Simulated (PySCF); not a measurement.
Excited states between 380 and 750 nm. Vertical TDDFT excitations of isolated species (PySCF; the level stands beside each; core orbitals frozen in the response), one conformer each, no solvent.

1. `CC[SiH2]C(=O)CC`
2. `C(#N)[Si@H](C)S[SiH3]`
3. `C#C[SiH2][Si@H](F)[SiH2][SiH3]`
4. `O=C=C(Cl)CC(=O)[SiH3]`
5. `COC(=O)CCCl`
6. `CNC(=O)CCCCl`
7. `CCCO[C@@H]1C[SiH2]1`
8. `CO/C=C(\C)C(F)=C=O`
9. `CC(C)C(F)C(C)C`

Problem. For which of them does the calculation put a singlet between 380 and 750 nm?

Solution. 4 and 8.

1. (CAM-B3LYP/def2-SVPD on a GFN2-xTB geometry) 347 nm (f 0.001); 197 nm (f 0.002); 181 nm (f 0.006); 177 nm (f 0.012); 166 nm (f 0.110). No computed singlet lies in the visible range (380 to 750 nm); the lowest, at 347 nm, stands 0.31 eV above its violet end (3.26 eV); a Tamm–Dancoff triplet lies at 423 nm, without intensity as long as spin–orbit coupling is left out.
2. (CAM-B3LYP/def2-SVPD on a GFN2-xTB geometry) 210 nm (f 0.014); 199 nm (f 0.007); 193 nm (f 0.002); 176 nm (f 0.005); 172 nm (f 0.010).
3. (CAM-B3LYP/def2-SVPD on a GFN2-xTB geometry) 223 nm (f 0.001); 206 nm (f 0.021); 199 nm (f 0.008); 199 nm (f 0.010); 193 nm (f 0.135).
4. (CAM-B3LYP/def2-SVPD on a GFN2-xTB geometry) 446 nm (f 0.000); 350 nm (f 0.000); 258 nm (f 0.001); 235 nm (f 0.042); 201 nm (f 0.003). S1 lies in the visible range (380 to 750 nm), at 446 nm, dark in the vertical dipole picture (f under 0.0005); light of that wavelength is blue, and its complementary colour is yellow; a Tamm–Dancoff triplet lies at 522 nm, without intensity as long as spin–orbit coupling is left out.
5. (PBE0/def2-SVPD on a GFN2-xTB geometry) 206 nm (f 0.000); 167 nm (f 0.006); 166 nm (f 0.001); 164 nm (f 0.000); 163 nm (f 0.001).
6. (PBE0/def2-SVPD on a GFN2-xTB geometry) 210 nm (f 0.001); 186 nm (f 0.001); 180 nm (f 0.002); 172 nm (f 0.168); 171 nm (f 0.003).
7. (wB97X-D/def2-SVPD on a GFN2-xTB geometry) 196 nm (f 0.216); 187 nm (f 0.021); 186 nm (f 0.009); 181 nm (f 0.005); 173 nm (f 0.051).
8. (wB97X-D/def2-SVPD on a GFN2-xTB geometry) 575 nm (f 0.000); 247 nm (f 0.000); 219 nm (f 0.572); 218 nm (f 0.140); 196 nm (f 0.020). S1 lies in the visible range (380 to 750 nm), at 575 nm, dark in the vertical dipole picture (f under 0.0005); light of that wavelength is yellow-green, and its complementary colour is violet; a Tamm–Dancoff triplet lies at 695 nm, without intensity as long as spin–orbit coupling is left out.
9. (B3LYP/def2-SVPD on a PBE0-D3(BJ)/def2-SVP geometry) 155 nm (f 0.028); 152 nm (f 0.029); 145 nm (f 0.002); 144 nm (f 0.009); 144 nm (f 0.007).

Wall-clock times: TDDFT CAM-B3LYP/def2-SVPD (4 runs, 13 to 19 atoms), 32 to 82 s each; TDDFT PBE0/def2-SVPD (2 runs, 14 to 18 atoms), 34 to 84 s each; TDDFT wB97X-D/def2-SVPD (2 runs, 16 to 19 atoms), 57 s to 2.6 min each; TDDFT B3LYP/def2-SVPD (23 atoms), 16 min. They ran on one thread of various AMD EPYC, Arm Neoverse and Intel Xeon processors (where recorded). The times give a sense of scale, and aren't a controlled comparison. Some hosts were shared, so the times are rough.
